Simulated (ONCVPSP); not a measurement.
**Which change was made? (Th, ONCV)**

* Element: Th (Z = 90)
* Generator: ONCVPSP 4.0.1
* Type: optimised norm-conserving Vanderbilt (ONCV)
* Functional: PBE
* Relativity: fully relativistic
* Frozen core: [Xe] 4f14 5d10
* Valence charge: 12
* Reference configuration: 6s2 6p6 6d2 (charge +2)
* Partial waves: 6s: rc 2.00 bohr, ncon 3, nbas 7, qcut 4.6 1/bohr, 2 projectors, debl 2.6 Ha; 6p: rc 2.00 bohr, ncon 4, nbas 7, qcut 3.6 1/bohr, 2 projectors, debl 2.1 Ha; 6d: rc 3.45 bohr, ncon 5, nbas 9, qcut 4.1 1/bohr, 2 projectors, debl 2.7 Ha; f scattering state at 0.12 Ha: rc 3.20 bohr, ncon 4, nbas 8, qcut 3.8 1/bohr, 2 projectors, debl 3.5 Ha
* Local potential: polynomial inside 1.85 bohr (lpopt 3, dvloc0 0 Ha)
* Core correction: none

Open shells are filled in proportion to 2j + 1.

In the f channel the program set the typed energies aside and used -0.594, 2.906 Ha (j = l + 1/2; the other j can differ).

Cutoffs, loose and tight: the cutoffs (Ha) at which the residual kinetic energy of the hardest occupied pseudo-wave falls to 1 and 0.1 mHa per electron. They do not see the model core or the augmentation charge, which bear on the density cutoff. Test errors are all-electron minus pseudo excitation energies from the reference, over the configurations 6s2 6p6 6d2 7s2; 6s2 6p6 6d2 7s1; 6s2 6p6 6d1; 6s2 6p6 6d1 7s2; variants that change the core or the reference have their own tests.

The base gives: outcome: generated, projector energies reset by the program; cutoff, loose: 31 Ha; cutoff, tight: 38 Ha; bound ghosts: none; GHOST(+) flags above zero: s; largest test error (meV): -14.

(1) After one change the result is: outcome: generated, projector energies reset by the program; cutoff, loose: 31 Ha; cutoff, tight: 38 Ha; bound ghosts: s; GHOST(+) flags above zero: p3/2, d5/2, p1/2, d3/2; largest test error (meV): -17. Which change was it?
A. reference 6s2 6p6 6d2 7s1.5; wave 6s: rc 2.00 bohr, ncon 3, nbas 7, qcut 4.6 1/bohr, 2 projectors, debl 2.6 Ha becomes 6s+7s: rc 2.00 bohr, ncon 3, nbas 7, qcut 4.6 1/bohr, 2 projectors
B. local potential polynomial inside 1.40 bohr (lpopt 5, dvloc0 -1 Ha)
C. p: rc 1.52; local potential polynomial inside 1.52 bohr (lpopt 3, dvloc0 0 Ha)

Answers

(1) B. The others give: p: rc 1.52; local potential polynomial inside 1.52 bohr (lpopt 3, dvloc0 0 Ha) → outcome: generated, projector energies reset by the program; cutoff, loose: 58 Ha; cutoff, tight: 71 Ha; bound ghosts: p3/2; GHOST(+) flags above zero: s, p3/2, f7/2, p1/2, f5/2; largest test error (meV): -8.5 | reference 6s2 6p6 6d2 7s1.5; wave 6s: rc 2.00 bohr, ncon 3, nbas 7, qcut 4.6 1/bohr, 2 projectors, debl 2.6 Ha becomes 6s+7s: rc 2.00 bohr, ncon 3, nbas 7, qcut 4.6 1/bohr, 2 projectors → outcome: generated, projector energies reset by the program; cutoff, loose: 31 Ha; cutoff, tight: 38 Ha; bound ghosts: none; GHOST(+) flags above zero: s; largest test error (meV): -2.4.

Timing: 4 timed runs behind this needed 7.4 to 7.9 s of wall time each, on one thread (processor not recorded).
